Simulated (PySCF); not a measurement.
PySCF input (HF/def2-TZVPD):

```python
from pyscf import gto, scf, dft

mol = gto.M(
    atom='''
    B    -0.96009521    0.13120463   -0.01370137
    N     0.63504834   -0.13477306   -0.03981207
    H    -1.21385758    1.20242986   -0.47732170
    H    -1.43957867   -0.29568526    0.99363338
    H     0.83054334   -1.10846828    0.17477974
    H     1.17231349    0.43494880    0.62287371
    H     1.00571709    0.05416318   -0.96677382
    ''',
    basis='def2-tzvpd',
    charge=0,
    spin=1,
    verbose=4,
)

mf = scf.UHF(mol).density_fit(auxbasis='def2-universal-jkfit')
mf.conv_tol = 1e-9
mf.max_cycle = 100
mf.max_memory = 1500
mf.kernel()
if not mf.converged:
    mf = mf.newton()
    mf.kernel(mf.make_rdm1())
for _ in range(2):
    mo, _, stable, _ = mf.stability(return_status=True)
    if stable:
        break
    mf.kernel(mf.make_rdm1(mo, mf.mo_occ))
mf.analyze()
```

Output:

```
PySCF version 2.14.0

[INPUT] verbose = 4
[INPUT] num. atoms = 7
[INPUT] num. electrons = 17
[INPUT] charge = 0
[INPUT] spin (= nelec alpha-beta = 2S) = 1
[INPUT] symmetry False subgroup None
[INPUT] Mole.unit = angstrom
[INPUT] Symbol           X                Y                Z      unit          X                Y                Z       unit  Magmom
[INPUT]  1 B     -0.960095210000   0.131204630000  -0.013701370000 AA   -1.814317000407   0.247940816975  -0.025891836831 Bohr   0.0
[INPUT]  2 N      0.635048340000  -0.134773060000  -0.039812070000 AA    1.200067438460  -0.254684172370  -0.075233908752 Bohr   0.0
[INPUT]  3 H     -1.213857580000   1.202429860000  -0.477321700000 AA   -2.293858380427   2.272263119399  -0.902007286312 Bohr   0.0
[INPUT]  4 H     -1.439578670000  -0.295685260000   0.993633380000 AA   -2.720409421066  -0.558764160471   1.877694956426 Bohr   0.0
[INPUT]  5 H      0.830543340000  -1.108468280000   0.174779740000 AA    1.569499447182  -2.094701466968   0.330285840723 Bohr   0.0
[INPUT]  6 H      1.172313490000   0.434948800000   0.622873710000 AA    2.215351428233   0.821934110208   1.177060722092 Bohr   0.0
[INPUT]  7 H      1.005717090000   0.054163180000  -0.966773820000 AA    1.900529858895   0.102353576236  -1.826937744200 Bohr   0.0

nuclear repulsion = 35.9267302146877
number of shells = 51
number of NR pGTOs = 159
number of NR cGTOs = 119
basis = def2-tzvpd
ecp = {}

******** <class 'pyscf.df.df_jk.DFUHF'> ********
method = DFUHF
initial guess = minao
damping factor = 0
level_shift factor = 0
DIIS = <class 'pyscf.scf.diis.CDIIS'>
diis_start_cycle = 1
diis_space = 8
diis_damp = 0
SCF conv_tol = 1e-09
SCF conv_tol_grad = None
SCF max_cycles = 100
direct_scf = False
number electrons alpha = 9  beta = 8
Set gradient conv threshold to 3.16228e-05
******** <class 'pyscf.df.df.DF'> ********
auxbasis = def2-universal-jkfit
init E= -82.0411413376905
  alpha nocc = 9  HOMO = -0.0247681595916287  LUMO = 0.038252485076061
  beta  nocc = 8  HOMO = -0.364723783891233  LUMO = -0.0247681595916287

WARN: HOMO -0.0247681595916287 >= LUMO -0.0247681595916287

cycle= 1 E= -81.9663862620888  delta_E= 0.0748  |g|= 0.243  |ddm|= 1.42
  alpha nocc = 9  HOMO = -0.208461073243752  LUMO = 0.0847367474384054
  beta  nocc = 8  HOMO = -0.416704582977648  LUMO = 0.027257012772866
  HOMO = -0.208461073244  LUMO = 0.0272570127729  gap/eV = 6.41422
cycle= 2 E= -82.0102432739199  delta_E= -0.0439  |g|= 0.0984  |ddm|=  0.5
  alpha nocc = 9  HOMO = -0.223239795396422  LUMO = 0.0858723917764994
  beta  nocc = 8  HOMO = -0.433059443310682  LUMO = 0.0410506706301863
  HOMO = -0.223239795396  LUMO = 0.0410506706302  gap/eV = 7.19171
cycle= 3 E= -82.0156831325224  delta_E= -0.00544  |g|= 0.0371  |ddm|= 0.22
  alpha nocc = 9  HOMO = -0.230979038007675  LUMO = 0.086007216558766
  beta  nocc = 8  HOMO = -0.435973781800262  LUMO = 0.0431046300001245
  HOMO = -0.230979038008  LUMO = 0.0431046300001  gap/eV = 7.45820
[...]
  beta  nocc = 8  HOMO = -0.432471043641362  LUMO = 0.0433083510924153
  HOMO = -0.235685562919  LUMO = 0.0433083510924  gap/eV = 7.59181
Extra cycle  E= -82.0173077858899  delta_E= -9.15e-12  |g|= 1.65e-06  |ddm|= 6.45e-06
converged SCF energy = -82.0173077858899  <S^2> = 0.75716818  2S+1 = 2.0071554
uhf_internal: lowest eigs of H = [0.2107157  0.3159564  0.35318182]
<class 'pyscf.df.df_jk.DFUHF'> wavefunction is stable in the internal stability analysis
**** SCF Summaries ****
Total Energy =                         -82.017307785889898
Nuclear Repulsion Energy =              35.926730214687701
One-electron Energy =                 -180.552395217629225
Two-electron Energy =                   62.608357217051640
Two-electron Coulomb Energy =           74.874684585136663
DFT Exchange-Correlation Energy =      -12.266327368085022
HOMO-LUMO gap [eV] =                     7.591811091403199
**** MO energy ****
                             alpha | beta                alpha | beta
MO #1   energy= -15.6509657753269  | -15.6521460316199  occ= 1 | 1
MO #2   energy= -7.54434133278217  | -7.52973780758098  occ= 1 | 1
MO #3   energy= -1.25659056351615  | -1.25502278948727  occ= 1 | 1
MO #4   energy= -0.733848020437348 | -0.732580558814904 occ= 1 | 1
MO #5   energy= -0.731764047095306 | -0.72314938563646  occ= 1 | 1
MO #6   energy= -0.717057483826554 | -0.68563800134538  occ= 1 | 1
MO #7   energy= -0.515606768869722 | -0.500594057520702 occ= 1 | 1
MO #8   energy= -0.438482923055926 | -0.432471043641362 occ= 1 | 1
MO #9   energy= -0.23568556291929  | 0.0433083510924153 occ= 1 | 0
MO #10  energy= 0.0425491893841645 | 0.0860968726834486 occ= 0 | 0
MO #11  energy= 0.0845562247283311 | 0.110244293907936  occ= 0 | 0
MO #12  energy= 0.110249150685344  | 0.110856570553926  occ= 0 | 0
MO #13  energy= 0.112728603341597  | 0.143584702051671  occ= 0 | 0
MO #14  energy= 0.153236686104511  | 0.156551532604229  occ= 0 | 0
MO #15  energy= 0.156546927081889  | 0.162200545502825  occ= 0 | 0
MO #16  energy= 0.168863174459844  | 0.176188232673965  occ= 0 | 0
MO #17  energy= 0.180673838211081  | 0.18279928689925   occ= 0 | 0
MO #18  energy= 0.203068615732764  | 0.220286463828829  occ= 0 | 0
MO #19  energy= 0.22946355710382   | 0.234092231596314  occ= 0 | 0
MO #20  energy= 0.237186405062951  | 0.239217137210044  occ= 0 | 0
MO #21  energy= 0.241987709951987  | 0.246937563944211  occ= 0 | 0
MO #22  energy= 0.246401191544044  | 0.249702671108606  occ= 0 | 0
MO #23  energy= 0.251418981328548  | 0.261846459634892  occ= 0 | 0
MO #24  energy= 0.269368578831488  | 0.304068710032514  occ= 0 | 0
MO #25  energy= 0.300527578542191  | 0.324861920813028  occ= 0 | 0
MO #26  energy= 0.339071983312464  | 0.343413306510078  occ= 0 | 0
MO #27  energy= 0.341358801205678  | 0.346440350331938  occ= 0 | 0
MO #28  energy= 0.355888817654217  | 0.360826795488639  occ= 0 | 0
MO #29  energy= 0.363852445881179  | 0.366747444030685  occ= 0 | 0
MO #30  energy= 0.378192155315505  | 0.379001382074211  occ= 0 | 0
MO #31  energy= 0.388634698976268  | 0.398246805939982  occ= 0 | 0
MO #32  energy= 0.395193266597746  | 0.399858773891103  occ= 0 | 0
MO #33  energy= 0.406601892031236  | 0.419376370748064  occ= 0 | 0
MO #34  energy= 0.412630659245743  | 0.423757815251632  occ= 0 | 0
MO #35  energy= 0.418707452716065  | 0.428042139744522  occ= 0 | 0
MO #36  energy= 0.426669458935566  | 0.431345705325318  occ= 0 | 0
MO #37  energy= 0.447229687789896  | 0.449234580008998  occ= 0 | 0
MO #38  energy= 0.469882306027351  | 0.478994129754721  occ= 0 | 0
MO #39  energy= 0.512076390117164  | 0.525392166290084  occ= 0 | 0
MO #40  energy= 0.527209384560247  | 0.530846250122615  occ= 0 | 0
MO #41  energy= 0.538876453145649  | 0.553728428758622  occ= 0 | 0
MO #42  energy= 0.548286073036757  | 0.559503984966425  occ= 0 | 0
MO #43  energy= 0.564326679110041  | 0.571690822154269  occ= 0 | 0
MO #44  energy= 0.586808853778136  | 0.590113714453864  occ= 0 | 0
MO #45  energy= 0.597815151656263  | 0.614035740155462  occ= 0 | 0
MO #46  energy= 0.607462784996729  | 0.63222248491503   occ= 0 | 0
MO #47  energy= 0.689898701118935  | 0.694392161955012  occ= 0 | 0
MO #48  energy= 0.738207665489693  | 0.761326044041674  occ= 0 | 0
MO #49  energy= 0.773735130187369  | 0.789532902234527  occ= 0 | 0
MO #50  energy= 0.838849234954331  | 0.844953741208235  occ= 0 | 0
MO #51  energy= 0.842548270435418  | 0.84956751650234   occ= 0 | 0
MO #52  energy= 0.859213698490041  | 0.868148656587248  occ= 0 | 0
MO #53  energy= 0.915084996792429  | 0.930761466591619  occ= 0 | 0
MO #54  energy= 0.91974719634758   | 0.937675810918703  occ= 0 | 0
MO #55  energy= 0.9434452582658    | 0.961424836066033  occ= 0 | 0
MO #56  energy= 0.994716628905948  | 0.999217638552619  occ= 0 | 0
MO #57  energy= 1.01217380415677   | 1.01699387416935   occ= 0 | 0
MO #58  energy= 1.01517319172108   | 1.03109085929091   occ= 0 | 0
MO #59  energy= 1.09347156986569   | 1.10731291262954   occ= 0 | 0
MO #60  energy= 1.12476954590854   | 1.12934830240192   occ= 0 | 0
MO #61  energy= 1.29508057581666   | 1.33098766185994   occ= 0 | 0
MO #62  energy= 1.40752895190659   | 1.44044498937888   occ= 0 | 0
MO #63  energy= 1.46994880301306   | 1.476685322757     occ= 0 | 0
MO #64  energy= 1.48592983883889   | 1.49673145316424   occ= 0 | 0
MO #65  energy= 1.49620606389401   | 1.50321521403225   occ= 0 | 0
MO #66  energy= 1.57541526082794   | 1.58548577335339   occ= 0 | 0
MO #67  energy= 1.58550114992562   | 1.58829435921024   occ= 0 | 0
MO #68  energy= 1.62451034920794   | 1.63191966429725   occ= 0 | 0
MO #69  energy= 1.77067145604127   | 1.78154667541171   occ= 0 | 0
MO #70  energy= 1.86362339153882   | 1.86689909924752   occ= 0 | 0
MO #71  energy= 1.91680052832546   | 1.93284333973823   occ= 0 | 0
MO #72  energy= 1.96596689405265   | 1.979860610202     occ= 0 | 0
MO #73  energy= 2.03840239697529   | 2.04633665261509   occ= 0 | 0
MO #74  energy= 2.0581028641267    | 2.07224357236533   occ= 0 | 0
MO #75  energy= 2.1664454740882    | 2.17241974284843   occ= 0 | 0
MO #76  energy= 2.1878585771626    | 2.20137349532754   occ= 0 | 0
MO #77  energy= 2.21536126939116   | 2.23698546436893   occ= 0 | 0
MO #78  energy= 2.22894803512482   | 2.23961912111141   occ= 0 | 0
MO #79  energy= 2.24013233740992   | 2.26048049205648   occ= 0 | 0
MO #80  energy= 2.26624324818973   | 2.28483013245547   occ= 0 | 0
MO #81  energy= 2.27236857502905   | 2.29468970493288   occ= 0 | 0
MO #82  energy= 2.33611343956074   | 2.34873236095706   occ= 0 | 0
MO #83  energy= 2.36939066353042   | 2.3807259864009    occ= 0 | 0
MO #84  energy= 2.43005997926673   | 2.44020045995916   occ= 0 | 0
MO #85  energy= 2.52368736917781   | 2.54213104598154   occ= 0 | 0
MO #86  energy= 2.58221926002623   | 2.58387042304506   occ= 0 | 0
MO #87  energy= 2.62685003829163   | 2.63895060977451   occ= 0 | 0
MO #88  energy= 2.73788220390947   | 2.74379655005765   occ= 0 | 0
MO #89  energy= 2.76403259094597   | 2.77308785328851   occ= 0 | 0
MO #90  energy= 2.76597213372972   | 2.77343221387326   occ= 0 | 0
MO #91  energy= 2.87455152209573   | 2.88021960488189   occ= 0 | 0
MO #92  energy= 2.93480310207523   | 2.93716252972617   occ= 0 | 0
MO #93  energy= 3.02199406430331   | 3.02628231314216   occ= 0 | 0
MO #94  energy= 3.05996771625409   | 3.06148236749415   occ= 0 | 0
MO #95  energy= 3.0766909445847    | 3.08107088300761   occ= 0 | 0
MO #96  energy= 3.09104772980698   | 3.09208831706129   occ= 0 | 0
MO #97  energy= 3.11975889067689   | 3.12612184296808   occ= 0 | 0
MO #98  energy= 3.24436088812957   | 3.24647587522105   occ= 0 | 0
MO #99  energy= 3.40690779637528   | 3.40752297427733   occ= 0 | 0
MO #100 energy= 3.42490895583531   | 3.42759107753054   occ= 0 | 0
MO #101 energy= 3.50248481681179   | 3.50619527677168   occ= 0 | 0
MO #102 energy= 3.74257991168144   | 3.74576786688593   occ= 0 | 0
MO #103 energy= 3.76067849100782   | 3.76487512853549   occ= 0 | 0
MO #104 energy= 3.84769020211341   | 3.85015407135561   occ= 0 | 0
[...]
```

It need not be the lowest isomer of its formula.
